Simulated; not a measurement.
Results of a calculation; reference values are marked as such.
Question: Successive ionisation energies (eV) of one element, from differences of total energies of ions in their ground configurations, starting at charge 88: 13636.2, 13816.7, 15697.1, 15905.7, 33293, 33783, 34265, 34912, 35414, 35907, 42227, 42763, 166922, 169208. Code: a radial shooting solver on a logarithmic mesh with Libxc functionals. Model: scalar-relativistic Kohn-Sham, PBE, spin-polarised, spherical densities, finite nucleus; open shells are filled with parallel spins first (spin-orbit coupling, left out, can overturn this in heavy ions); Fermi nuclear charge, rms radius 5.9 fm (estimated from 0.836 A^(1/3) + 0.57 fm). Which element is it?

Answer: Nobelium (Z = 102). The first species listed is No88+ in [Ne] 3s2 3p2, the last No101+ in 1s1.

Run times: 14 timed runs behind this needed 0.04 to 0.13 s of wall time each (median 0.08 s), on one thread (processor not recorded).
